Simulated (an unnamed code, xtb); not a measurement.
## Isomers of C6H9S2+ in order of energy

4 gas-phase structures of C6H9S2+, from a drawn sample of its isomers (lower ones may exist). Each was relaxed with GFN2-xTB; where two conformers were screened, the lower at r2SCAN-D4/def2-SVP is listed:

A. `CC[c+]1scc(C)s1`, a singlet
B. `CCC[c+]1sccs1`, a singlet
C. `CC(C)[c+]1sccs1`, a singlet
D. `CCCc1cs[cH+]s1`, a singlet

Problem. Which do you expect lowest at r2SCAN-D4/def2-SVP, and how would the others follow?

Solution. Calculated order at r2SCAN-D4/def2-SVP: A (0.0), C (5.6), B (6.9), D (9.9) kcal/mol.

Energies above the lowest of each column, in kcal/mol; the last columns are at PBE-D3(BJ)/def2-SVP geometries:

```csv
structure,GFN2-xTB,HF/STO-3G,r2SCAN-D4/def2-SVP,PBE-D3(BJ)/def2-SVP,CCSD(T)/def2-SVP + ΔMP2/def2-TZVPP
A,0.0,0.0,0.0,0.0,0.0
C,4.6,5.1,5.6,5.9,3.2
B,6.7,5.2,6.9,6.9,5.0
D,8.5,10.2,9.9,9.5,6.9
```

Every level run on A puts it lowest or level with the lowest. Flexible structures stand in one conformer each, not always the lowest. C keeps a small imaginary mode. ΔMP2 is the change of the MP2 energy from the smaller to the larger basis.

Over these structures GFN2-xTB departs from r2SCAN-D4/def2-SVP by 0.6 kcal/mol on average once a common shift is removed. The r2SCAN-D4/def2-SVP energy: about 2.8 s on a shared host (unnamed code, xtb 6.7.1).

Hardware used for the timed runs behind this: 4 threads of Arm Neoverse V1. The machines were shared with other jobs. The unnamed code was a development build.
